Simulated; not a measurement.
Reactions of `O[SiH2]S[SiH](Cl)Cl`.

Isolated molecules relaxed with PBE0-D4/def2-TZVP; ΔE leaves out vibrations. CCSD(T)/CBS adds triple-zeta CCSD(T) − MP2 to the extrapolated MP2 energy (def2 sets, frozen cores). For Ge outer-core shells are correlated without core-valence functions, which leaves a few kJ/mol of doubt a bond. Scalar relativity is left out up to krypton. Each species was taken in one conformer, which may not be the lowest.

(1) Order these by ΔE at CCSD(T)/CBS, lowest first. (Estimate.)
A. `O[SiH2]S[SiH](Cl)Cl` + `O[SiH](O)C[SiH2]Cl` → `O[SiH2]C[SiH](O)O` + `Cl[SiH2]S[SiH](Cl)Cl`
B. `O[SiH2]S[SiH](Cl)Cl` + `C=CC(C)Cl` → `C=C[SiH2]S[SiH](Cl)Cl` + `CC(O)Cl`
C. `O[SiH2]S[SiH](Cl)Cl` + `CC(O)O[SiH3]` → `C[SiH2]S[SiH](Cl)Cl` + `OC(O)O[SiH3]`
D. `O[SiH2]S[SiH](Cl)Cl` + `C[O][GeH3]` → `Cl[SiH](Cl)[O][GeH3]` + `CS[SiH2]O`
E. `O[SiH2]S[SiH](Cl)Cl` + `[OH][GeH3]` → `Cl[SiH](Cl)[O][GeH3]` + `O[SiH2]S`
F. `O[SiH2]S[SiH](Cl)Cl` + `C[SiH](S)Cl` → `O[SiH2][SiH](S)Cl` + `CS[SiH](Cl)Cl`
G. `O[SiH2]S[SiH](Cl)Cl` + `Cl[SiH2]S[SiH2]Cl` → `Cl[SiH2]S[SiH](Cl)Cl` + `O[SiH2]S[SiH2]Cl`

Largest T1 diagnostic: 0.012, for `OC(O)O[SiH3]`.

Results:

(1) D (-25.3 kcal/mol), E (-15.2 kcal/mol), G (+1.3 kcal/mol), A (+4.2 kcal/mol), C (+22.7 kcal/mol), B (+32.3 kcal/mol), F (+34.4 kcal/mol).

Wall-clock times of runs on species here: PBE0-D4/def2-TZVP vibrational analysis (9 runs), 11 s to 8.4 min each. They ran on 2 to 4 threads of various AMD EPYC, Arm Neoverse and Intel Xeon processors (where recorded). Some shared hosts; development build.
